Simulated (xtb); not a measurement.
H2O, charge -1, doublet, at the equilibrium geometry of neutral water (the spin is typed, not shown lowest); GFN2-xTB run with xtb 6.7.1. A free water molecule does not bind an extra electron; the minimal basis forces it into an O–H antibonding orbital, so the gradient is large even for the correct input.

Starting point, a job that works:

Input for xtb:
```
$ xtb mol.xyz --gfn 2 --chrg -1 --uhf 1 --json

# file mol.xyz
3

O      0.00700000     0.37900000    -0.00000000
H     -0.77590000    -0.17530000    -0.00000000
H      0.76890000    -0.20370000     0.00000000
```

It converges to -4.82554 Eh.

Edit:
```diff
-O      0.00700000     0.37900000    -0.00000000
-H     -0.77590000    -0.17530000    -0.00000000
-H      0.76890000    -0.20370000     0.00000000
+O     0.01322808    0.71620620   -0.00000000
+H    -1.46623850   -0.33126899   -0.00000000
+H     1.45301042   -0.38493721    0.00000000
```

**Question.** Predict the outcome of the edited job.

**Answer.** Coordinates in bohr were typed where the program reads ångström. The run ends without an error, but with the wrong result: -5.00871 Eh against -4.82554 Eh for the correct input (-114.9 kcal/mol). Signs: gap 0.64 eV in place of 4.67 eV; gradient norm 0.076 Eh/bohr in place of 0.733 Eh/bohr.

Edit:
```diff
-H     -0.77590000    -0.17530000    -0.00000000
+H    -0.34530500    0.12956500    0.00000000
```

**Question.** What does the program do after this edit?

**Answer.** Atom 2 was placed far too close to atom 1. The run ends without an error, but with the wrong result: -3.21570 Eh against -4.82554 Eh for the correct input (1010.2 kcal/mol). Signs: gap 121.22 eV in place of 4.67 eV; gradient norm 9.204 Eh/bohr in place of 0.733 Eh/bohr.

Edit:
```diff
-$ xtb mol.xyz --gfn 2 --chrg -1 --uhf 1 --json
+$ xtb mol.xyz --gfn 2 --chrg 0 --uhf 1 --json
```

**Question.** Predict the outcome of the edited job.

**Answer.** The charge was typed as 0, so the program computes closed-shell neutral water at its own minimum, despite --uhf 1. The run ends without an error, but with the wrong result: -5.07054 Eh against -4.82554 Eh for the correct input (-153.7 kcal/mol). Signs: gap 14.38 eV in place of 4.67 eV; gradient norm 0.000 Eh/bohr in place of 0.733 Eh/bohr.

Edit:
```diff
-$ xtb mol.xyz --gfn 2 --chrg -1 --uhf 1 --json
+$ xtb mol.xyz --gfn 2 --chrg -1 --uhf 2 --json
```

**Question.** What does the program do after this edit?

**Answer.** --uhf was given the multiplicity, not the number of unpaired electrons. The program accepts it and gives the same energy as the correct input, -4.82554 Eh, so here the slip does no harm.
